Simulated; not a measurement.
The same ligand exchange along the group F, Cl, Br.

Gas-phase electronic energies from the program, PBE0-D4/def2-TZVP geometries. CCSD(T)/CBS adds triple-zeta CCSD(T) − MP2 to the extrapolated MP2 energy (def2 sets, frozen cores). This one scheme is used for every species. def2 core potentials past Kr. For Br, In outer-core shells are correlated without core-valence functions, which leaves a few kJ/mol of doubt a bond. Scalar relativity is left out up to krypton. One conformer a species, not always the lowest.

Problem. Order these by ΔE at CCSD(T)/CBS, lowest first. (An estimate is asked.)
A. `[CH3][In]([OH])[Br]` + NH₃ → `[CH3][In]([NH2])[OH]` + HBr
B. `[CH3][In]([OH])[Cl]` + NH₃ → `[CH3][In]([NH2])[OH]` + HCl
C. `[CH3][In]([OH])[F]` + NH₃ → `[CH3][In]([NH2])[OH]` + H–F

Solution. C (+0.54 eV), B (+1.15 eV), A (+1.43 eV).

Largest T1 diagnostic: 0.016, for `[CH3][In]([OH])[F]`.

Wall-clock times of runs on species here: PBE0-D4/def2-TZVP vibrational analysis (8 runs), 1.2 s to 2.3 min each. They ran on 2 to 4 threads of various AMD EPYC and Arm Neoverse processors (where recorded), plus one NVIDIA H100 GPU for one of the runs. Some shared hosts and GPUs; development build.
